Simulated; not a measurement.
The numbers below are computed, except where a source is named.
Pu73+, 21 electrons, occupied as [Ar] 3d3.

Level of theory: scalar-relativistic Kohn-Sham, LB94 model potential, spin-polarised, spherical densities, finite nucleus; open shells are filled with parallel spins first (spin-orbit coupling, left out, can overturn this in heavy ions); Fermi nuclear charge, rms radius 5.8948 fm (a radial shooting solver on a logarithmic mesh with Libxc functionals).

Energy parts (hartree):
| part | energy |
|---|---|
| kinetic | 28768.2984 |
| electron-nucleus | -54387.4966 |
| Hartree | 2469.9192 |
(The LB94 potential has no energy functional, so no total or exchange-correlation energy is given.)

Orbitals (lengths in bohr, moments of r in powers of bohr):
1s up: occ. 1; eigenvalue (hartree) -4723.814; <1/r> 127.6; <r> 0.01320
1s down: occ. 1; eigenvalue (hartree) -4723.838; <1/r> 127.6; <r> 0.01320
2s up: occ. 1; eigenvalue (hartree) -1065.520; <1/r> 30.26; <r> 0.05511
2s down: occ. 1; eigenvalue (hartree) -1065.524; <1/r> 30.28; <r> 0.05509
2p up: occ. 3; eigenvalue (hartree) -917.4579; <1/r> 25.01; <r> 0.05153
2p down: occ. 3; eigenvalue (hartree) -917.4656; <1/r> 25.02; <r> 0.05150
3s up: occ. 1; eigenvalue (hartree) -409.7626; <1/r> 11.68; <r> 0.1370
3s down: occ. 1; eigenvalue (hartree) -408.7847; <1/r> 11.66; <r> 0.1371
3p up: occ. 3; eigenvalue (hartree) -367.7479; <1/r> 10.21; <r> 0.1395
3p down: occ. 3; eigenvalue (hartree) -366.8026; <1/r> 10.20; <r> 0.1396
3d up: occ. 3; eigenvalue (hartree) -337.4410; <1/r> 9.472; <r> 0.1249
3d down: occ. 0; eigenvalue (hartree) -336.5229; <1/r> 9.474; <r> 0.1250

The highest occupied level is 3d up at -9182.2 eV. Summed over all electrons, <r^2> = 0.2596 bohr^2, which gives a Langevin (diamagnetic) susceptibility term of -0.206 x 10^-6 cm^3/mol. The electron density at the nucleus is 7.988e+06 e/bohr^3 (large components only).

The run behind this took 0.27 s of wall time on one thread (processor not recorded).
